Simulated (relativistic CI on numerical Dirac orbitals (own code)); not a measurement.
## Pu91+: computed level list

Computed by Dirac-Coulomb-Breit CI, orbitals from a KLI potential per configuration, model QED (radiative potential, 1s self-energy scaled to tabulated hydrogen-like ionisation energies), unscaled Slater integrals (own radial code, finite nucleus).

CI space (outside the closed core 1s2): 2s, 2p, 3s, 3p, 3d, 4s, 4p, 4d, 4f, 5s, 5p, 5d, 5f, 5g, 6s, 6p, 6d. Levels of other configurations are missing.

The lowest level is 2s 2S_1/2, with 100 % of that term; Hund's rules for 2s give 2S with J = 1/2, in agreement.

| No. | Configuration | Term | J | E (eV) | % | Landé g | jj configuration (%) |
| --- | --- | --- | --- | --- | --- | --- | --- |
| 1 | 2s | 2S | 1/2 | 0.0 | 100 | 1.912 | 2s (100) |
| 2 | 2p | 2P° | 1/2 | 294.4 | 100 | 0.575 | 2p1/2 (100) |
| 3 | 2p | 2P° | 3/2 | 4943.7 | 100 | 1.272 | 2p3/2 (100) |
| 4 | 3s | 2S | 1/2 | 19838.4 | 100 | 1.963 | 3s (100) |
| 5 | 3p | 2P° | 1/2 | 19914.0 | 100 | 0.627 | 3p1/2 (100) |
| 6 | 3p | 2P° | 3/2 | 21304.5 | 100 | 1.306 | 3p3/2 (100) |
| 7 | 3d | 2D | 3/2 | 21315.0 | 100 | 0.772 | 3d3/2 (100) |
| 8 | 3d | 2D | 5/2 | 21663.2 | 100 | 1.174 | 3d5/2 (100) |
| 9 | 4s | 2S | 1/2 | 26541.7 | 100 | 1.981 | 4s (100) |
| 10 | 4p | 2P° | 1/2 | 26571.4 | 100 | 0.645 | 4p1/2 (100) |
| 11 | 4p | 2P° | 3/2 | 27150.8 | 100 | 1.318 | 4p3/2 (100) |
| 12 | 4d | 2D | 3/2 | 27155.5 | 100 | 0.784 | 4d3/2 (100) |
| 13 | 4f | 2F° | 5/2 | 27303.6 | 100 | 0.842 | 4f5/2 (100) |
| 14 | 4d | 2D | 5/2 | 27303.8 | 100 | 1.186 | 4d5/2 (100) |
| 15 | 4f | 2F° | 7/2 | 27373.9 | 100 | 1.129 | 4f7/2 (100) |
| 16 | 5s | 2S | 1/2 | 29552.1 | 100 | 1.989 | 5s (100) |
| 17 | 5p | 2P° | 1/2 | 29566.7 | 100 | 0.653 | 5p1/2 (100) |
| 18 | 5p | 2P° | 3/2 | 29859.6 | 100 | 1.324 | 5p3/2 (100) |
| 19 | 5d | 2D | 3/2 | 29862.1 | 100 | 0.790 | 5d3/2 (100) |
| 20 | 5f | 2F° | 5/2 | 29938.0 | 100 | 0.847 | 5f5/2 (100) |
| 21 | 5d | 2D | 5/2 | 29938.1 | 100 | 1.191 | 5d5/2 (100) |
| 22 | 5g | 2G | 7/2 | 29974.1 | 100 | 0.879 | 5g7/2 (100) |
| 23 | 5f | 2F° | 7/2 | 29974.2 | 100 | 1.134 | 5f7/2 (100) |
| 24 | 5g | 2G | 9/2 | 29995.4 | 100 | 1.102 | 5g9/2 (100) |
| 25 | 6s | 2S | 1/2 | 31151.1 | 100 | 1.993 | 6s (100) |
| 26 | 6p | 2P° | 1/2 | 31159.3 | 100 | 0.657 | 6p1/2 (100) |
| 27 | 6p | 2P° | 3/2 | 31327.0 | 100 | 1.327 | 6p3/2 (100) |
| 28 | 6d | 2D | 3/2 | 31328.4 | 100 | 0.793 | 6d3/2 (100) |
| 29 | 6d | 2D | 5/2 | 31372.4 | 100 | 1.194 | 6d5/2 (100) |

Energies count from the lowest computed level; ° marks odd parity. Filled j subshells are mostly left out of the jj labels.

The mean weight of the leading LS term, summed over parents, in these 29 levels is 100 %, and that of the leading jj configuration (from the same eigenvectors) 100 %.

At this charge energies of transitions that change n are usually good to better than 1 %, and those within a shell (Δn = 0) to a few per cent.

Time and hardware: the run behind this took 1.5 s of wall time on one thread (processor not recorded).
